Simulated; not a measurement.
Q: Po, 84 electrons, occupied as [Hg] 6p4 (the NIST ground configuration). Calculated with a radial shooting solver on a logarithmic mesh with Libxc functionals: Dirac Kohn-Sham, PBE, spin-unpolarised, spherical densities, point nucleus; open shells are shared between the two j in proportion to 2j + 1.

Spin-orbit splittings of the eigenvalues, e(l+1/2) - e(l-1/2), with zeta = 2 splitting/(2l+1) and mean radii in bohr:

| shell | occ. | splitting (eV) | zeta (eV) | <r> j=l-1/2 | <r> j=l+1/2 |
|---|---|---|---|---|---|
| 2p | 6 | 2457 | 1638 | 0.05291 | 0.06208 |
| 3p | 6 | 552.1 | 368.0 | 0.1587 | 0.1754 |
| 3d | 10 | 116.5 | 46.61 | 0.1521 | 0.1571 |
| 4p | 6 | ? | ? | 0.3704 | 0.4052 |
| 4d | 10 | 25.55 | 10.22 | 0.4079 | 0.4189 |
| 4f | 14 | 5.977 | 1.708 | 0.4261 | 0.4321 |
| 5p | 6 | 27.13 | 18.09 | 0.8595 | 0.9471 |
| 5d | 10 | 3.439 | 1.376 | 1.153 | 1.193 |
| 6p | 4 | 2.419 | 1.613 | 2.543 | 2.955 |

Estimate the 4p splitting.

A: 137.0 eV (zeta = 91.30 eV).

Timing: the calculation behind this needed 0.25 s of wall time on one thread (processor not recorded).
